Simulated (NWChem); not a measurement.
|  | SMILES | formula | geometry optimised at |
|---|---|---|---|
| A | C[O][Mg][Cl] | CH3ClMgO | PBE0/def2-SVP |
| B | C#C[SiH](Cl)Cl | C2H2Cl2Si | PBE0/def2-SVP |
| C | [Cl][SbH2] | SbH2Cl | PBE0/def2-SVP |
| D | [InH]([F])[OH] | InH2OF | PBE0/def2-SVP |

### Question
Rank by static isotropic polarisability, lowest first, as NWChem gives it at B3LYP/def2-SVPD; def2 core potentials past Kr. Flexible species stand in one conformer each, which need not be the lowest.

### Answer
D (39.0 bohr³), A (53.0 bohr³), C (58.7 bohr³), B (74.6 bohr³)
